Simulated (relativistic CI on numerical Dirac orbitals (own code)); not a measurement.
**Lv⁺: q coefficients and field-shift factors**

Method of calculation: Dirac-Coulomb-Breit CI, separate exchange-only KLI orbitals for each configuration, valence Slater integrals scaled by 0.85, P86 correlation energy added to each configuration, derivatives by finite differences, QED left out (own radial code, finite nucleus).

Configurations in the expansion (outside the closed core [Rn] 5f14 6d10): 7s²7p³, 7s²7p²7d, 7s²7p²8s, 7s²7p7d², 7s7p⁴, 7s²7p²8p, 7s²7p²8d, 7s²7p6f². Levels of other configurations are missing.

With x = (α/α₀)² − 1 an excitation energy changes as ω = ω₀ + qx; K = 2q/ω₀ is the relative enhancement. Terms are leading LS components, so labels can repeat. The field-shift factor is F = δν/δ⟨r²⟩ for the transition from the lowest level.

Lowest level 7s²7p³ ²P°3/2.

```csv
Level,ω₀ (cm⁻¹),q (cm⁻¹),K,F (GHz/fm²)
7s²7p²8s ⁴P1/2,40471.0,-47970,-2.37,451
7s²7p³ ⁴S°3/2,55516.2,138700,5,-364
7s²7p²8p ²P°1/2,56402.7,-42350,-1.5,270
7s²7p²7d ²D3/2,58778.1,-20130,-0.685,198
7s²7p³ ²D°5/2,60924.5,137500,4.51,-358
7s²7p²7d ²D5/2,61039.6,-23440,-0.768,211
7s²7p²8p ²P°3/2,65242.0,-25980,-0.796,214
7s²7p³ ²P°1/2,67555.8,138100,4.09,-351
7s²7p²8d ²D3/2,82039.8,-26480,-0.646,226
7s²7p²8d ²D5/2,83158.5,-26760,-0.644,227
7s²7p²8s ⁴P3/2,98761.6,91540,1.85,133
7s²7p²8s ²P1/2,101859.2,98610,1.94,62.1
7s²7p²8s ²D5/2,103238.2,89370,1.73,141
7s²7p²8s ²D3/2,105617.0,95830,1.81,71.3
7s²7p²8p ⁴P°1/2,117070.6,104000,1.78,-119
7s²7p²7d ²P3/2,118075.7,127400,2.16,-208
7s²7p²8p ⁴D°3/2,118243.4,104500,1.77,-120
7s²7p²7d ⁴F7/2,118663.7,125800,2.12,-181
7s²7p²7d ⁴F5/2,119081.4,127200,2.14,-204
7s²7p²7d ⁴D1/2,120004.8,127800,2.13,-197
7s²7p²7d ²F5/2,120434.0,127000,2.11,-235
7s²7p²7d ⁴D3/2,121944.1,126300,2.07,-198
7s²7p²8p ²F°5/2,122056.4,102600,1.68,-112
```

For a near-neutral ion this model can misplace configurations by up to about 10,000 cm⁻¹ (more where the count of f electrons changes) and terms by 10 to 25 % of their spread. Rates follow the energies as ν³ (E1, M1) or ν⁵ (E2), so they and the lifetimes can be off by large factors. The fine structure of a lone outer electron comes out too small, for d and f at times inverted, and misplaced configurations move strength between like terms.
